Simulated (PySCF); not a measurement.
C₆ coefficients of unlike pairs at M06-L

Calculated with PySCF 2.14 from the dipole response of each species, C₆(A,B) = (3/π) ∫ α_A(iu) α_B(iu) du, in atomic units, from isotropic polarisabilities. For ions this is the dispersion term alone; charge-induced terms of lower order in 1/R come first.

| species | configuration | basis | relativity | α (bohr³) | C₆ (like pair) |
| --- | --- | --- | --- | --- | --- |
| Hg+ | [Xe] 4f14 5d10 6s1 (2S) | def2-QZVPPD with the def2 core potential (60 electrons) (7s5p4d4f2g) | core potential | 19.85 | 149.3 |
| Ba+ | [Xe] 6s1 (2S) | aug-cc-pVTZ-X2C (9s8p6d3f) | spin-free X2C | 147.4 | 1714 |
| Rn(3+) | [Xe] 4f14 5d10 6s2 6p3 (4S) | aug-cc-pVQZ-PP with ECP60MDF (7s7p5d3f2g) | core potential | 11.40 | 82.04 |
| O(3+) | [He] 2s2 2p1 (2P) | aug-cc-pwCVDZ (5s4p2d) | none | 1.339 | 1.265 |

Task: Estimate C₆ for Ba+ with Hg+.

Result: The integral gives 411.6. The combination rule 2 C_A C_B / (C_A α_B/α_A + C_B α_A/α_B) gives 382.1 and the geometric mean 505.8.

No spin-orbit coupling is included, so Rn(3+), close to jj coupling, stand for model states.

The other pairs:

| pair | C₆ |
| --- | --- |
| O(3+), Rn(3+) | 10.17 |
| Rn(3+), Hg+ | 109.2 |
| Rn(3+), Ba+ | 271.0 |
| O(3+), Ba+ | 32.56 |
| O(3+), Hg+ | 13.45 |
